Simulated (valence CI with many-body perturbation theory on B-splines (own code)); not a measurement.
**E1 transitions of Fr²⁴⁺**

Calculated by relativistic CI+MBPT: three valence electrons over a frozen Dirac-Fock core [Kr] 4d10 4f14, a basis of 11 s, 11 p, 10 d, 8 f, 5 g, 2 h functions for each j, with the one-electron correlation potential Σ1 (screened to all orders), the two-electron term Σ2, the three-electron term Σ3, Breit, model QED; selected single and double excitations, second order for the rest, scaled by the run's own slope (own B-spline code, finite nucleus).

No measured levels were compared; by estimate levels hold to about 250 cm⁻¹ or 0.2 % of their energy and the worst to 1 %, as in measured heavy ions of charge 2 to 7. The list stops below the first excitations out of the core.

Lines 1 to 7 of 7 in falling wavelength, among levels below 874940 cm⁻¹, chosen from the strongest by gf and those to the six lowest levels. Wavelengths and rates use the calculated energies, so an error of 2000 cm⁻¹ moves a line at 1430 Å by 2.9 % and its rate by three times that or more. Electric multipoles are in the length gauge with retardation, E1 and E2 with the static RPA response of the core. Weak lines are less certain than strong ones. Lines between different terms over intervals too small for the method are left out, as are lines whose strength nearly cancels.

Levels are named by their leading jj configuration (3d3/2^4 stands for four electrons in 3d with j = 3/2), which in mixed levels can hold well under half, so a name can repeat and another be missing. Letters in brackets count levels of one name in rising energy.

```
λ vac (Å)                       Upper               Lower   A (s⁻¹)  S (a.u.) with core polarisation  S without
     1430          (5s 5p1/2^2) J=1/2  (5s^2 5p3/2) J=3/2  7.02e+05                         2.03e-03   2.47e-03
    251.3  (5s 5p1/2 5p3/2) J=3/2 [a]  (5s^2 5p3/2) J=3/2  1.27e+09                         3.98e-02   4.88e-02
    230.2      (5s 5p1/2 5p3/2) J=5/2  (5s^2 5p3/2) J=3/2  7.55e+09                         2.72e-01   3.34e-01
    220.4          (5s 5p1/2^2) J=1/2  (5s^2 5p1/2) J=1/2  1.59e+10                         1.68e-01   2.05e-01
    206.9  (5s 5p1/2 5p3/2) J=3/2 [b]  (5s^2 5p3/2) J=3/2  1.01e+10                         1.76e-01   2.15e-01
    127.9  (5s 5p1/2 5p3/2) J=3/2 [a]  (5s^2 5p1/2) J=1/2  1.28e+09                         5.28e-03   6.38e-03
    115.3  (5s 5p1/2 5p3/2) J=3/2 [b]  (5s^2 5p1/2) J=1/2  1.59e+11                         4.82e-01   5.82e-01
```

The calculation behind this took 87 s of wall time on one thread of AMD EPYC 7R43 (Zen 3). The host was shared, so the time is rough.
